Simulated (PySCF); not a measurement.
Members of one series of related molecules.

All values: CAM-B3LYP/def2-SVPD (PySCF) at PBE0-D3(BJ)/def2-SVP geometries, gas phase, one conformer each. Core orbitals are frozen in the response; Δα² is half the sum of the squared differences of the principal polarisabilities. Atoms past krypton carry effective core potentials. The calculation is non-relativistic apart from the core potentials, for gallium too.

Task: Rank by dipole moment, lowest first.
A. `[H][Ga]([H])[S]C`
B. `[Cl][GaH2]`
C. `[H][Ga]([H])[CH3]`
D. `[H][Ga]([H])[C](F)(F)F`
E. `[H][Ga]([H])[N]=C=O`
F. `[H][Ga]([H])[I]`

Result: C (0.66 D), A (1.50 D), F (1.66 D), B (2.14 D), D (2.40 D), E (3.16 D).

Task: Rank by HOMO energy, lowest first.
A. `[H][Ga]([H])[S]C`
B. `[CH2](C)[GaH2]`
C. `[H][Ga]([H])[Cl]`
D. `[N](=C=O)[GaH2]`
E. `[H][Ga]([H])[C]#N`
F. `[H][Ga]([H])[I]`

Result: E (-10.67 eV), C (-9.86 eV), D (-9.55 eV), B (-8.86 eV), F (-8.69 eV), A (-8.43 eV).

All values together:

```csv
SMILES,formula,μ (D),HOMO (eV),LUMO (eV),α (Å³),Δα (Å³),electrons,α per electron (Å³),ΔSCF removal energy (eV)
[H][Ga]([H])[C](F)(F)F,CH2F3Ga,2.40,-10.22,-1.45,6.57,1.71,66,0.100,–
[H][Ga]([H])[C]#N,CH2GaN,3.86,-10.67,-1.81,6.33,3.17,46,0.138,–
[H][Ga]([H])[O]CC,C2H7GaO,1.14,-9.32,-0.37,8.84,2.75,58,0.152,–
[H][Ga]([H])[S]C,CH5GaS,1.50,-8.43,-0.52,9.82,4.21,58,0.169,–
[H][Ga]([H])[CH]=C,C2H5Ga,0.78,-9.44,-0.83,8.27,4.38,48,0.172,10.36
[H][Ga]([H])[N]=C=O,CH2GaNO,3.16,-9.55,-1.12,7.43,5.38,54,0.138,–
[H][Ga]([H])[CH2]C,C2H7Ga,0.80,-8.86,-0.58,8.38,2.38,50,0.168,–
[H][Ga]([H])[Cl],ClGaH2,2.14,-9.86,-1.01,6.50,2.42,50,0.130,–
[H][Ga]([H])[CH3],CH5Ga,0.66,-9.43,-0.52,6.60,2.23,42,0.157,10.47
[H][Ga]([H])[O]C(C)C,C3H9GaO,1.21,-9.12,-0.33,10.46,2.46,66,0.158,–
[H][Ga]([H])[I],GaH2I,1.66,-8.69,-1.15,9.86,4.51,86,0.115,9.74
[H][Ga]([H])[C]#C,C2H3Ga,0.21,-9.27,-1.10,7.60,4.62,46,0.165,10.29
```

Conformers: `[H][Ga]([H])[O]CC`; `[H][Ga]([H])[S]C`; `[H][Ga]([H])[CH]=C`; `[H][Ga]([H])[CH2]C`; `[H][Ga]([H])[O]C(C)C`.

A dash marks a removal energy that wasn't run or isn't settled.

Task: How closely does the mean polarisability follow the number of electrons in this set?

Result: The correlation coefficient is 0.60; α per electron runs from 0.100 to 0.172 Å³.

Cost: 12 timed runs behind this (TDDFT CAM-B3LYP/def2-SVPD; inputs of 4 to 14 atoms) took 5.2 to 47 s of wall time each (median 15 s), on one thread of AMD EPYC 9R45 or Arm Neoverse V1 (where recorded). Some hosts were shared with other jobs.
